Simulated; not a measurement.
Reactions of Cl2H2SSn (`[SH][SnH]([Cl])[Cl]`).

Calculated with an electronic-structure code (gas phase, PBE0-D4/def2-TZVP geometries, no zero-point term in ΔE). CBS: MP2 limit from def2 TZ/QZ plus the TZ coupled-cluster correction, frozen cores. This one scheme is used for every species, atoms too. DFT in def2-TZVPP. Open shells (•) are unrestricted, without spin–orbit coupling. Spin–orbit coupling would lower the free atoms: a little for Cl, S; strongly for Sn. def2 core potentials past Kr. Bonds to Se, Sn are less sure, by a few kJ/mol each and by 10 to 20 or more in all where they break to atoms, as the def2 sets lack core-valence functions. Scalar relativity is left out up to krypton. Each species was taken in one conformer, which may not be the lowest.

```
                                                                 reaction  CCSD(T)/CBS(def2) (eV)
   `[SH][SnH]([Cl])[Cl]` + `F[C](F)F`• → `[SH][Sn]([Cl])[Cl]`• + `FC(F)F`                       ?
`[SH][SnH]([Cl])[Cl]` + `C[Si]Cl` → `[SH][Sn]([Cl])([Cl])[Cl]` + `C[SiH]`                    0.62
                      `[SH][SnH]([Cl])[Cl]` + H₂ → `[Cl][SnH2][Cl]` + H₂S                       ?
                          `[SH][SnH]([Cl])[Cl]` → 2 Cl• + 2 H• + S• + Sn•                   16.45
              `[SH][SnH]([Cl])[Cl]` + CH₃OH → `C[O][SnH]([SH])[Cl]` + HCl                    0.59
                      `[SH][SnH]([Cl])[Cl]` + H₂ → `[SH][SnH2][Cl]` + HCl                       ?
`[SH][SnH]([Cl])[Cl]` + `BN(C)[SiH3]` → `[Cl][SnH2][Cl]` + `BN(C)[SiH2]S`                    0.06
              `[SH][SnH]([Cl])[Cl]` + CH₃SH → `C[S][SnH]([Cl])[Cl]` + H₂S                   -0.09
                       `[SH][SnH]([Cl])[Cl]` → H• + `[SH][Sn]([Cl])[Cl]`•                    3.22
              `[SH][SnH]([Cl])[Cl]` + H₂Se → `[Cl][SnH]([Cl])[SeH]` + H₂S                   -0.21
```

Problem. Fill in the missing values. (Estimate.)

Solution. The program gave: `[SH][SnH]([Cl])[Cl]` + `F[C](F)F`• → `[SH][Sn]([Cl])[Cl]`• + `FC(F)F`: -1.74 eV; `[SH][SnH]([Cl])[Cl]` + H₂ → `[Cl][SnH2][Cl]` + H₂S: +0.47 eV; `[SH][SnH]([Cl])[Cl]` + H₂ → `[SH][SnH2][Cl]` + HCl: +0.74 eV.

Largest T1 diagnostic: 0.016, for `[SH][Sn]([Cl])[Cl]`•.

Wall times of runs on species here (2 to 13 atoms): PBE0-D4/def2-TZVPP single point (20 runs), 0.05 to 12 s each on 2 to 4 threads; CCSD(T)/def2-TZVPP single point (20 runs), 0.1 s to 11 min each on 2 to 4 threads, plus one NVIDIA H100 GPU for 2 of the runs; PBE0-D4/def2-TZVP relaxation (20 runs), 0.15 to 55 s each on 2 to 4 threads, plus one NVIDIA H100 GPU for one of the runs; PBE0-D4/def2-TZVP vibrational analysis (18 runs), 0.15 s to 3.8 min each on 2 to 4 threads, plus one NVIDIA H100 GPU for one of the runs. They ran on various AMD EPYC, Arm Neoverse and Intel Xeon processors (where recorded). Some hosts and some GPUs were shared, and the program was a development build.
